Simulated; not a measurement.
A set of 12 reactions (ligand exchange), with CCSD(T)/CBS values in kJ/mol:

```csv
reaction,ΔE
`[CH3][GeH2][BH][AlH2]` + `C=N` → `C=[N][GeH2][CH3]` + `[BH2][AlH2]`,0.7
`B[SiH2]/C=C/O` + `CC=N` → `BN=CC` + `O/C=C/[SiH3]`,-153.1
`[GeH3][SbH2]` + CH₃OH → `C[O][GeH3]` + `[SbH3]`,31.4
`[Cl][GeH2][NH][SiH](Cl)Cl` + CH₃OH → `CO[SiH](Cl)Cl` + `[NH2][GeH2][Cl]`,-41.8
`[AlH2][O][AlH2]` + H₂Se → `[AlH2][SeH]` + `[OH][AlH2]`,32.8
`BNCCN` + `C[Si](N)(O)F` → `BN[Si](C)(O)F` + `NCCN`,26.1
`[CH3][AlH][Te][SiH3]` + `CBN[SiH3]` → `CBN([SiH3])[SiH3]` + `[CH3][AlH][TeH]`,26.5
`[NH2][AlH][GaH2]` + `CNC` → `C[N](C)[AlH][NH2]` + `[GaH3]`,-59.4
`[CH3][GeH2][B](O)O` + H₂S → `OB(O)S` + `[CH3][GeH3]`,-70.0
`O[SiH](F)NBS` + `[SH][GeH3]` → `O[SiH](F)[S][GeH3]` + `NBS`,-4.2
`C=N[SiH](N)O` + CH₃SH → `CS[SiH](N)O` + `C=N`,-14.6
`C[CH2][GeH2][CH3]` + `C#CO` → `C#C[O][GeH2][CH3]` + `CC`,-69.5
```

Program: an electronic-structure code. Geometries: PBE0-D4/def2-TZVP. ΔE: electronic, gas phase. CCSD(T)/CBS is the MP2 limit (def2-TZVPP, def2-QZVPP) plus CCSD(T) − MP2 in def2-TZVPP, frozen cores. This one scheme is used for every species. Double bonds are as drawn, so ΔE can hold a change between cis and trans. Functionals use def2-TZVPP. B3LYP here is the variant with VWN-RPA as its local correlation; programs differ in this. Elements past krypton have def2 core potentials. For Ga, Ge, Sb, Se, Te outer-core shells are correlated without core-valence functions, which leaves a few kJ/mol of doubt a bond. Scalar relativity is left out up to krypton. One conformer a species, not always the lowest.

(1) Give the mean, mean absolute and largest difference (level minus CCSD(T)/CBS, kJ/mol) for: PBE-D4, r2SCAN-D4, B3LYP-D4, ωB97X-V, r2SCAN, PBE0, MP2/def2-TZVPP, SCS-MP2/def2-TZVPP, CCSD/def2-TZVPP, CCSD(T)/def2-TZVPP, HF/def2-QZVPP, SCS-MP2/def2-QZVPP, HF/CBS(def2), CCSD/CBS(def2). (Estimate.)

The largest T1 diagnostic in the set is 0.015, for `BN=CC` (customary mark 0.02).

CCSD(T)/CBS is a level of theory with its own doubt, and the functionals carry their triple-zeta basis error, so these figures describe this set and don't rank the functionals.

## Answers

(1) The program gave:
```tsv
level	mean	mean absolute	largest
PBE-D4	2.3	6.6	15.3
r2SCAN-D4	-1.3	3.5	-7.5
B3LYP-D4	-3.1	4.8	-21.0
ωB97X-V	-2.2	3.2	-9.3
r2SCAN	-1.3	3.5	-7.9
PBE0	1.9	5.6	12.8
MP2/def2-TZVPP	-1.7	4.3	-12.2
SCS-MP2/def2-TZVPP	-3.5	6.4	-12.5
CCSD/def2-TZVPP	-1.4	4.5	-9.7
CCSD(T)/def2-TZVPP	-0.9	2.9	-9.4
HF/def2-QZVPP	-9.8	17.2	-61.9
SCS-MP2/def2-QZVPP	-3.3	5.3	-11.2
HF/CBS(def2)	-9.8	17.3	-61.9
CCSD/CBS(def2)	-0.6	1.8	-9.1
```

Wall times of runs on species here (3 to 15 atoms): PBE-D4/def2-TZVPP single point (46 runs), 0.2 to 7 s each on 2 to 4 threads, plus one NVIDIA H100 GPU for 3 of the runs; r2SCAN-D4/def2-TZVPP single point (46 runs), 0.45 to 9 s each on 2 to 4 threads, plus one NVIDIA H100 GPU for 3 of the runs; MP2/def2-QZVPP single point (35 runs), 3.4 to 47 s each on 2 to 4 threads, plus one NVIDIA H100 GPU for 3 of the runs; PBE0-D4/def2-TZVP vibrational analysis (36 runs), 2.9 s to 3.5 min each on 2 to 4 threads, plus one NVIDIA H100 GPU for one of the runs. They ran on various AMD EPYC, Arm Neoverse and Intel Xeon processors (where recorded). Some hosts and some GPUs were shared, and the program was a development build.
